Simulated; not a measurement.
Ionisation ladder of copper, from Cu22+ to Cu28+. Each ion is in the ground configuration listed by NIST, and IE = E(next ion) - E(this ion), with E = 0 for the bare nucleus. Method: non-relativistic Kohn-Sham, LDA (Slater exchange, Perdew-Wang correlation), spin-unpolarised, spherical densities, point nucleus; computed with a radial shooting solver on a logarithmic mesh with Libxc functionals.

species  configuration  E (hartree)  IE, Delta-SCF (eV)  <r> HOMO (bohr)  IE, NIST (eV)       kind  error (eV)
Cu22+     [He] 2s2 2p3  -1241.77333              2036.3            0.194           2044  semi-emp.        -7.7
Cu23+     [He] 2s2 2p2  -1166.94047              2155.5            0.191           2179  semi-emp.       -23.9
Cu24+     [He] 2s2 2p1  -1087.72575              2276.0            0.188           2307  semi-emp.       -31.3
Cu25+         [He] 2s2  -1004.08388              2447.1            0.218           2479  semi-emp.       -32.0
Cu26+         [He] 2s1   -914.15469              2542.8            0.216         2587.0     theory       -44.2
Cu27+             [He]   -820.70955             10965.4           0.0525        11062.4     theory       -97.0
Cu28+              1s1   -417.73886             11367.3           0.0519        11567.6     theory      -200.4

Reference values: NIST Atomic Spectra Database (exp. = measured, semi-emp. = semi-empirical, theory = theoretical value adopted there). Errors are taken from the NIST values before rounding. The ionisation energy per charge of the ion left behind rises most, in proportion, at Cu27+ ([He]), from 94.177 to 391.62 eV. Against the entries that are not theoretical the mean signed error is -1.0 % and the largest -1.4 %. Relativity is left out here; it binds the outer s electron of Cu28+ more strongly by about 130 eV or 1.2 % (one-electron estimate). Spin polarisation and multiplet splitting are left out, so open shells lie too high by an amount that depends on their filling.

Beside tabulated values, note that spin-unpolarised runs miss the spin-polarisation part of the exchange energy of open shells.

Run times: 7 timed runs behind this took 0.01 to 0.03 s of wall time each (median 0.02 s), on one thread (processor not recorded).
